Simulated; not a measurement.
CH4N, SMILES `C[NH+]` (charge 1, multiplicity 3).

Cartesian coordinates (Å):
SMILES: C[NH+]
```xyz
6

C     -0.4190    -0.0362    -0.0167
N      0.9320    -0.1171    -0.1697
H     -0.7588     0.9958    -0.2399
H     -0.9241    -0.7305    -0.7124
H     -0.6944    -0.3143     1.0210
H      1.8642     0.2024     0.1176
```
Charge +1, spin multiplicity 3.

**Question.** Give the CASSCF energy and the corrected energy for all-electron SC-NEVPT2@CASSCF(2e,2o)/cc-pVTZ // B3LYP-D3(BJ)/def2-TZVP.

**Answer.** 
- CASSCF energy = -94.3075 Ha
- corrected energy = -94.6260 Ha
